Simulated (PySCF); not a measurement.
Y (SMILES [Y]), doublet (core potentials on Y); B3LYP/def2-SVP (PySCF).

A correct input:

Input for PySCF:
```python
from pyscf import gto, scf, dft

mol = gto.Mole()
mol.atom = '''
    Y     0.000000    0.000000    0.000000
'''
mol.basis = 'def2-svp'
mol.ecp = {'Y': 'def2-svp'}
mol.charge = 0
mol.spin = 1
mol.verbose = 3
mol.build()

mf = dft.UKS(mol)
mf.xc = 'b3lyp'
mf.kernel()
```

It converges to -38.22774 Eh.

Edit:
```diff
 mf.xc = 'b3lyp'
+mf.max_cycles = 200
+mf.conv_tol = 1e-2
 mf.kernel()
```

What does the program do after this edit?

mf.max_cycles is no attribute (max_cycle is), and conv_tol is loose. The run ends without an error, but with the wrong result: -38.22728 Eh against -38.22774 Eh for the correct input (0.287 kcal/mol). Signs: <S^2> 0.77 in place of 0.81.

Edit:
```diff
 mf = dft.UKS(mol)
-mf.xc = 'b3lyp'
+mf0 = mf
+mf = mf0.density_fit(auxbasis='def2-universal-jkfit')
+mf0.xc = 'b3lyp'
 mf.kernel()
```

What happens when this is run?

xc was set on the first object after density_fit() had made a second one. The run ends without an error, but with the wrong result: -38.09040 Eh against -38.22774 Eh for the correct input (86.2 kcal/mol). Signs: functional in use LDA,VWN in place of b3lyp; <S^2> 0.80 in place of 0.81.

Edit:
```diff
 mf = dft.UKS(mol)
-mf.xc = 'b3lyp'
+mf.XC = 'b3lyp'
 mf.kernel()
```

What does the program do after this edit?

The functional was set on a name that is no attribute, so the default LDA ran. The run ends without an error, but with the wrong result: -38.09040 Eh against -38.22774 Eh for the correct input (86.2 kcal/mol). Signs: functional in use LDA,VWN in place of b3lyp; <S^2> 0.80 in place of 0.81.
